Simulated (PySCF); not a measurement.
Isomers of C6H14OSSi.

All values: PBE0/pcSseg-1 (PySCF) at GFN2-xTB geometries, gas phase, one conformer each.

**Question.** Rank by HOMO energy, highest first.
A. `[CH2:1]=[CH:2][S:3][CH2:4][O:5][Si:6]([CH3:7])([CH3:8])[CH3:9]` with C1–C2–S3–C4 -8°, C2–S3–C4–O5 67°, S3–C4–O5–Si6 60°
B. `[CH3:1][CH2:2][SiH2:3][S:4][C:5]([CH3:6])([CH3:7])[CH:8]=[O:9]` with C1–C2–Si3–S4 -175°, C2–Si3–S4–C5 -170°, Si3–S4–C5–C6 60°, S4–C5–C8–O9 91°
C. `[CH2:1]=[CH:2][C:3]([CH3:4])([CH3:5])[O:6][SiH2:7][S:8][CH3:9]` with C1–C2–C3–C4 17°, C2–C3–O6–Si7 128°, C3–O6–Si7–S8 -62°, O6–Si7–S8–C9 -169°
D. `[CH3:1][CH:2]([CH3:3])/[C:4]([SiH3:5])=[CH:6]/[S@:7]([CH3:8])=[O:9]` with C1–C2–C4–Si5 -63°, C4–C6–S7–C8 101°
E. `[CH3:1][CH2:2][O:3][C@@H:4]1[C@@H:5]([CH3:6])[Si@@H:7]1[S:8][CH3:9]` with C1–C2–O3–C4 178°, C2–O3–C4–C5 -79°, C5–Si7–S8–C9 -32°

**Answer.** E (-6.15 eV), A (-6.39 eV), C (-6.70 eV), D (-6.93 eV), B (-7.07 eV).

**Question.** Rank by the lowest Hirshfeld charge on any atom, lowest value first.
A. `[CH2:1]=[CH:2][Si@@H:3]([SH:4])[O:5][C:6]([CH3:7])([CH3:8])[CH3:9]` with C1–C2–Si3–S4 -93°, C2–Si3–S4–H 138°, C2–Si3–O5–C6 77°
B. `[CH3:1][CH2:2][O:3][C@@H:4]1[C@@H:5]([CH3:6])[Si@@H:7]1[S:8][CH3:9]` with C1–C2–O3–C4 178°, C2–O3–C4–C5 -79°, C5–Si7–S8–C9 -32°
C. `[CH3:1][O:2][C@@H:3]1[C@@H:4]([CH3:5])[Si@H:6]1[CH2:7][S:8][CH3:9]` with C1–O2–C3–C4 158°, C4–Si6–C7–S8 165°, Si6–C7–S8–C9 -66°
D. `[CH2:1]=[CH:2][S:3][CH2:4][O:5][Si:6]([CH3:7])([CH3:8])[CH3:9]` with C1–C2–S3–C4 -8°, C2–S3–C4–O5 67°, S3–C4–O5–Si6 60°
E. `[CH3:1][CH:2]([CH3:3])/[C:4]([SiH3:5])=[CH:6]/[S@:7]([CH3:8])=[O:9]` with C1–C2–C4–Si5 -63°, C4–C6–S7–C8 101°

**Answer.** E (-0.283 e), D (-0.229 e), A (-0.207 e), C (-0.162 e), B (-0.128 e).

**Question.** Rank by the lowest IAO charge on any atom, lowest value first.
A. `[CH3:1][CH2:2][SiH2:3][S:4][C:5]([CH3:6])([CH3:7])[CH:8]=[O:9]` with C1–C2–Si3–S4 -175°, C2–Si3–S4–C5 -170°, Si3–S4–C5–C6 60°, S4–C5–C8–O9 91°
B. `[CH3:1][O:2][C@@H:3]1[C@@H:4]([CH3:5])[Si@H:6]1[CH2:7][S:8][CH3:9]` with C1–O2–C3–C4 158°, C4–Si6–C7–S8 165°, Si6–C7–S8–C9 -66°
C. `[CH3:1][CH:2]([CH3:3])/[C:4]([SiH3:5])=[CH:6]/[S@:7]([CH3:8])=[O:9]` with C1–C2–C4–Si5 -63°, C4–C6–S7–C8 101°
D. `[CH3:1][CH2:2][O:3][C@@H:4]1[C@@H:5]([CH3:6])[Si@@H:7]1[S:8][CH3:9]` with C1–C2–O3–C4 178°, C2–O3–C4–C5 -79°, C5–Si7–S8–C9 -32°
E. `[CH2:1]=[CH:2][S:3][CH2:4][O:5][Si:6]([CH3:7])([CH3:8])[CH3:9]` with C1–C2–S3–C4 -8°, C2–S3–C4–O5 67°, S3–C4–O5–Si6 60°
F. `[CH2:1]=[CH:2][C:3]([CH3:4])([CH3:5])[O:6][SiH2:7][S:8][CH3:9]` with C1–C2–C3–C4 17°, C2–C3–O6–Si7 128°, C3–O6–Si7–S8 -62°, O6–Si7–S8–C9 -169°

**Answer.** C (-0.863 e), E (-0.745 e), F (-0.639 e), B (-0.621 e), A (-0.533 e), D (-0.499 e).

All values together:

| SMILES | μ (D) | HOMO (eV) | LUMO (eV) | lowest IAO charge (e) | highest IAO charge (e) | lowest Hirshfeld charge (e) | highest Hirshfeld charge (e) |
| --- | --- | --- | --- | --- | --- | --- | --- |
| C=CSCO[Si](C)(C)C | 0.66 | -6.39 | 0.17 | -0.745 (C) | +1.263 (Si) | -0.229 (C) | +0.457 (Si) |
| C=CC(C)(C)O[SiH2]SC | 1.28 | -6.70 | 0.07 | -0.639 (O) | +0.936 (Si) | -0.207 (O) | +0.363 (Si) |
| CC[SiH2]SC(C)(C)C=O | 1.54 | -7.07 | -0.92 | -0.533 (C) | +0.695 (Si) | -0.211 (O) | +0.312 (Si) |
| CC(C)/C([SiH3])=C/[S@](C)=O | 4.25 | -6.93 | -0.83 | -0.863 (O) | +1.095 (S) | -0.283 (O) | +0.353 (S) |
| CCO[C@@H]1[C@@H](C)[Si@@H]1SC | 2.57 | -6.15 | 0.42 | -0.499 (C) | +0.710 (Si) | -0.128 (C) | +0.287 (Si) |
| CO[C@@H]1[C@@H](C)[Si@H]1CSC | 1.41 | -6.21 | 0.34 | -0.621 (C) | +0.708 (Si) | -0.162 (C) | +0.296 (Si) |
| CCC[C@@H]1CS[C@H]1O[SiH3] | 1.54 | -6.44 | -0.10 | -0.614 (O) | +0.864 (Si) | -0.211 (O) | +0.382 (Si) |
| C=C[Si@@H](S)OC(C)(C)C | 3.33 | -6.95 | -0.73 | -0.650 (O) | +1.062 (Si) | -0.207 (O) | +0.386 (Si) |

Conformers: `[CH2:1]=[CH:2][S:3][CH2:4][O:5][Si:6]([CH3:7])([CH3:8])[CH3:9]` with C1–C2–S3–C4 -8°, C2–S3–C4–O5 67°, S3–C4–O5–Si6 60°; `[CH2:1]=[CH:2][C:3]([CH3:4])([CH3:5])[O:6][SiH2:7][S:8][CH3:9]` with C1–C2–C3–C4 17°, C2–C3–O6–Si7 128°, C3–O6–Si7–S8 -62°, O6–Si7–S8–C9 -169°; `[CH3:1][CH2:2][SiH2:3][S:4][C:5]([CH3:6])([CH3:7])[CH:8]=[O:9]` with C1–C2–Si3–S4 -175°, C2–Si3–S4–C5 -170°, Si3–S4–C5–C6 60°, S4–C5–C8–O9 91°; `[CH3:1][CH:2]([CH3:3])/[C:4]([SiH3:5])=[CH:6]/[S@:7]([CH3:8])=[O:9]` with C1–C2–C4–Si5 -63°, C4–C6–S7–C8 101°; `[CH3:1][CH2:2][O:3][C@@H:4]1[C@@H:5]([CH3:6])[Si@@H:7]1[S:8][CH3:9]` with C1–C2–O3–C4 178°, C2–O3–C4–C5 -79°, C5–Si7–S8–C9 -32°; `[CH3:1][O:2][C@@H:3]1[C@@H:4]([CH3:5])[Si@H:6]1[CH2:7][S:8][CH3:9]` with C1–O2–C3–C4 158°, C4–Si6–C7–S8 165°, Si6–C7–S8–C9 -66°; `[CH3:1][CH2:2][CH2:3][C@@H:4]1[CH2:5][S:6][C@H:7]1[O:8][SiH3:9]` with C1–C2–C3–C4 -178°, C2–C3–C4–C5 179°, S6–C7–O8–Si9 -58°, C3–C4–C5–S6 -136°, C4–C5–S6–C7 11°, C5–S6–C7–O8 -130°, C3–C4–C7–S6 136°; `[CH2:1]=[CH:2][Si@@H:3]([SH:4])[O:5][C:6]([CH3:7])([CH3:8])[CH3:9]` with C1–C2–Si3–S4 -93°, C2–Si3–S4–H 138°, C2–Si3–O5–C6 77°.

Time and hardware: 8 timed runs behind this (PBE0/pcSseg-1 NMR shielding; inputs of 23 atoms) took 34 s to 3.2 min of wall time each (median 1.9 min), on one thread of various AMD EPYC, Arm Neoverse and Intel Xeon processors. The hosts were shared with other jobs, which can slow a run.
